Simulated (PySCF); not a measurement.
A survey of 19F NMR shifts

- GFN2-xTB structure
- σ from GIAO-PBE0/pcSseg-1
- run in PySCF 2.14.0 with density-fitted response routines
- in vacuum, one computed conformer, non-relativistic, equivalent nuclei averaged

Shieldings were converted by a linear fit to measured shifts: 19F: δ = 146.13 − 0.903σ +14.6 on sp3 carbon (rms 6.0 ppm, 223 shifts, 7.0 ppm with the 5 outliers that the fit left out vs CFCl3, solution or neat liquid). A few per cent of atoms miss by over 2 rms, more outside the fitted compound classes.

Question: Give the 19F shifts of `CC#CC(=O)C(F)(F)CF`, `C/C=P\C(F)(F)C(F)(F)F`, `C=C(C)[SiH2][C@H](F)Cl`, `CCCC(C)(C)F`, `FC1=C[C@H](C(F)F)C=CO1`.

Answer: 
```csv
compound,environment,δ (ppm)
[CH3:1][C:2]#[C:3][C:4](=[O:5])[C:6]([F:7])([F:8])[CH2:9][F:10],F7/8: fluorine of a CF2 group (×2),-113.9
[CH3:1][C:2]#[C:3][C:4](=[O:5])[C:6]([F:7])([F:8])[CH2:9][F:10],F10: fluorine on an sp3 carbon,-233.6
[CH3:1]/[CH:2]=[P:3]\[C:4]([F:5])([F:6])[C:7]([F:8])([F:9])[F:10],F8/9/10: fluorine of a CF3 group (×3),-80.4
[CH3:1]/[CH:2]=[P:3]\[C:4]([F:5])([F:6])[C:7]([F:8])([F:9])[F:10],F5/6: fluorine of a CF2 group (×2),-107.8
C=C(C)[SiH2][C@H](F)Cl,fluorine on an sp3 carbon,-164.7
CCCC(C)(C)F,fluorine on an sp3 carbon,-160.7
[F:1][C:2]1=[CH:3][C@H:4]([CH:5]([F:6])[F:7])[CH:8]=[CH:9][O:10]1,F1: vinylic fluorine,-88.7
[F:1][C:2]1=[CH:3][C@H:4]([CH:5]([F:6])[F:7])[CH:8]=[CH:9][O:10]1,F7: fluorine of a CF2 group,-120.6
[F:1][C:2]1=[CH:3][C@H:4]([CH:5]([F:6])[F:7])[CH:8]=[CH:9][O:10]1,F6: fluorine of a CF2 group,-123.1
```

Time and hardware: 5 timed runs behind this (PBE0/pcSseg-1 NMR shielding; inputs of 14 to 20 atoms) took 25 s to 2.8 min of wall time each (median 36 s), on one thread of various Arm Neoverse and Intel Xeon processors (where recorded). Some hosts were shared with other jobs, which can slow a run.
